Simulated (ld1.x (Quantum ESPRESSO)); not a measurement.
## Debugging a pseudopotential input (thorium, ld1.x (Quantum ESPRESSO) 7.5)

Command:

```bash
ld1.x < Th.in > Th.out
```

Input:

```
&input
   title='Th', zed=90., rel=1, dft='REVPBE', iswitch=3,
   config='[Rn] 5f1 6d1 7s2 7p0',
   nld=4, rlderiv=4.90, eminld=-5.0, emaxld=5.0, deld=0.02
 /
 &inputp
   pseudotype=3, lpaw=.true., tm=.true., lloc=0, rcloc=1.20,
   nlcc=.true., new_core_ps=.true.,
   which_augfun='PSQ', rmatch_augfun_nc=.true.,
   file_pseudopw='Th.UPF', file_wfcaegen='ae.wfc', file_wfcncgen='nc.wfc', file_beta='beta', file_chi='chi', file_wfcusgen='us.wfc'
 /
8
6S  1  0   2.00   0.00  2.05  2.40  0.0
7S  2  0   2.00   0.00  2.05  2.40  0.0
6P  2  1   6.00   0.00  2.45  2.70  0.0
7P  3  1   0.00   0.00  2.45  2.70  0.0
6D  3  2   1.00   0.00  3.95  4.50  0.0
6D  3  2   0.00   0.70  3.95  4.50  0.0
5F  4  3   1.00   0.00  1.05  1.35  0.0
5F  4  3   0.00   0.50  1.05  1.35  0.0
 &test
   configts(1)='5f1 6s2 6p6 6d1 7s2 7p0'
 /
```

This is an input that runs to its end, with one change: lloc set to 0 without reordering the list of waves. The unchanged file is no sound one. The ghost test of this file was not conclusive. Its overlap operator is not positive definite in a basis up to 400 Ry (lowest eigenvalue s -0.29, p -0.05), so the file is unfit for use: the generalised eigenproblem breaks down once the basis is large enough, and its test numbers describe a broken file.

How does the run end?

The program refuses the input: "ld1_readin: only one local channel".

```
Program LD1 v.7.5

 %%%%%%%%%%%%%%%%%%%%%%%%%%%%%%%%%%%%%%%%%%%%%%%%%%%%%%%%%%%%%%%%%%%%%%%%%%%%%%
     Error in routine ld1_readin (1):
     only one local channel
 %%%%%%%%%%%%%%%%%%%%%%%%%%%%%%%%%%%%%%%%%%%%%%%%%%%%%%%%%%%%%%%%%%%%%%%%%%%%%%

     stopping ...
```
